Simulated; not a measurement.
Born–Oppenheimer molecular dynamics of C3H5FOSi (11 atoms, charge 0, multiplicity 1). It starts from a relaxed structure.

Theory: RKS B3LYP/STO-3G.

```
ensemble        : NVT, Langevin thermostat
time step       : 0.25 fs
steps asked     : 400
set temperature : 1000 K
friction        : 0.01 /fs
masses          : H 3.016 u
seed            : 591050
```

First frame:

```xyz
11
Properties=species:S:1:pos:R:3
C -0.419 -0.827 1.734
C 0.181 -0.844 0.312
F 0.772 -2.037 -0.066
C 0.152 0.208 -0.534
O -0.389 1.548 -0.401
Si 0.375 1.241 -1.966
H 0.357 -1.018 2.495
H -1.200 -1.599 1.845
H -0.867 0.159 1.927
H 1.614 1.942 -2.219
H -0.510 1.171 -3.106
```

Q: How far do the bonds stretch over the last three quarters of this one trajectory? (Pairs bonded in most of those frames.)

A: 
| bond | mean (Å) | spread (Å) | shortest | longest |
| --- | --- | --- | --- | --- |
| C1–C2 | 1.545 | 0.045 | 1.46 | 1.64 |
| C1–H7 | 1.121 | 0.056 | 1.02 | 1.21 |
| C1–H8 | 1.110 | 0.026 | 1.05 | 1.16 |
| C1–H9 | 1.109 | 0.050 | 1.02 | 1.19 |
| C2–F3 | 1.392 | 0.042 | 1.32 | 1.47 |
| C2–C4 | 1.353 | 0.027 | 1.31 | 1.41 |
| C4–O5 | 1.465 | 0.039 | 1.39 | 1.52 |
| C4–Si6 | 1.780 | 0.051 | 1.70 | 1.91 |
| O5–Si6 | 1.781 | 0.031 | 1.72 | 1.84 |
| Si6–H10 | 1.453 | 0.042 | 1.37 | 1.52 |
| Si6–H11 | 1.459 | 0.058 | 1.36 | 1.56 |

Mean temperature of the second half: 862 K. The mean temperature of the second half is 14 % below the set value. A run of 0.1 ps of so small a system gives no equilibrium averages. Limits of this set-up: minimal basis.

The run took 12 min on 1 thread of Arm Neoverse V1 (shared host), peak memory 0.091 GiB.
